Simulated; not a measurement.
Consider the isomerisation: `C=COBO` → `CBOC=O`.

Computed with an electronic-structure code on PBE0-D4/def2-TZVP structures; ΔE is electronic, products minus reactants. CCSD(T)/CBS adds triple-zeta CCSD(T) − MP2 to the extrapolated MP2 energy (def2 sets, frozen cores). Functionals use def2-TZVPP. One conformer a species, not always the lowest.

CCSD(T)/CBS gives +15.7 kcal/mol.

Question: Another level gave +13.9 kcal/mol. Which?
A. PBE-D4/def2-TZVPP
B. LDA (SPW92)/def2-TZVPP
C. SCS-MP2/def2-TZVPP
D. revPBE/def2-TZVPP

Answer: C. SCS-MP2/def2-TZVPP 13.9, revPBE 10.9, PBE-D4 12.3, LDA (SPW92) 15.5 kcal/mol.

Largest T1 diagnostic among the species: 0.015.

From PBE to PBE0 (25 % exact exchange), in def2-TZVPP and without D4, ΔE moves by +0.8 kcal/mol. At CCSD(T), def2-SVP lies −3.5 kcal/mol from the extrapolated value and def2-TZVPP −1.2 kcal/mol.

CCSD(T)/CBS has its own doubt, a few kJ/mol and more with outer-core shells, so smaller differences from it don't rank the levels.

Wall times of runs on species here: PBE0-D4/def2-TZVP vibrational analysis (2 runs), 1.9 to 2.6 min each. They ran on 2 threads of Arm Neoverse V2 or Intel Xeon Platinum 8488C. Shared hosts; development build.
